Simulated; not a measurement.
Species: Hs+. Configuration: [Rn] 5f14 6d5 7s1 7p1 (not the ground configuration).

All-electron calculation, Dirac Kohn-Sham, PBEsol, spin-unpolarised, spherical densities, point nucleus; open shells fill j = l - 1/2 first. Program: a radial shooting solver on a logarithmic mesh with Libxc functionals.

Energy parts (eV):
| part | energy |
|---|---|
| total | -1168853.58 |
| kinetic | 1632360.95 |
| electron-nucleus | -3204169.76 |
| Hartree | 420490.05 |
| exchange-correlation | -17534.82 |

Orbitals (lengths in bohr, moments of r in powers of bohr; <r^-3> diverges for s and p1/2; r(90%) holds 90 % of the orbital's charge):
orbital	occ.	eigenvalue (eV)	<r^2>	<r^-3>	r(90%)
1s1/2	2	-174452.5	0.0001582	-	0.0198
2s1/2	2	-34831.11	0.002268	-	0.0692
2p1/2	2	-33705.11	0.001495	-	0.0589
2p3/2	4	-24842.76	0.002648	64310	0.0759
3s1/2	2	-9231.362	0.01493	-	0.169
3p1/2	2	-8730.536	0.01318	-	0.161
3p3/2	4	-6604.634	0.01918	17170	0.193
3d3/2	4	-5885.261	0.01409	3103	0.171
3d5/2	6	-5507.243	0.01562	2132	0.179
4s1/2	2	-2582.097	0.06742	-	0.350
4p1/2	2	-2348.703	0.06602	-	0.349
4p3/2	4	-1752.011	0.09062	4939	0.407
4d3/2	4	-1406.303	0.08664	867.1	0.405
4d5/2	6	-1306.774	0.09376	575.2	0.421
4f5/2	6	-851.8713	0.08154	154.4	0.405
4f7/2	8	-823.0543	0.08471	140.9	0.412
5s1/2	2	-647.6307	0.2652	-	0.685
5p1/2	2	-547.4700	0.2786	-	0.706
5p3/2	4	-381.7748	0.3811	1362	0.826
5d3/2	4	-240.9601	0.4398	212.3	0.900
5d5/2	6	-217.1843	0.4781	137.6	0.938
5f5/2	6	-54.8895	0.7408	25.04	1.21
5f7/2	8	-50.4021	0.7811	22.30	1.25
6s1/2	2	-114.9846	1.171	-	1.45
6p1/2	2	-81.6828	1.385	-	1.59
6p3/2	4	-50.9571	2.077	233.7	1.95
6d3/2	4	-15.9308	4.094	20.03	2.85
6d5/2	1	-13.7945	4.728	11.96	3.07
7s1/2	1	-16.2873	7.505	-	3.73
7p1/2	1	-9.8669	11.20	-	4.61
7p3/2	0	-6.9771	17.44	21.76	5.76

The highest occupied level is 7p1/2 at -9.867 eV. The density falls to 0.001 e/bohr^3 at r = 4.45 bohr.

Time and hardware: the calculation behind this took 0.34 s on one thread (processor not recorded).
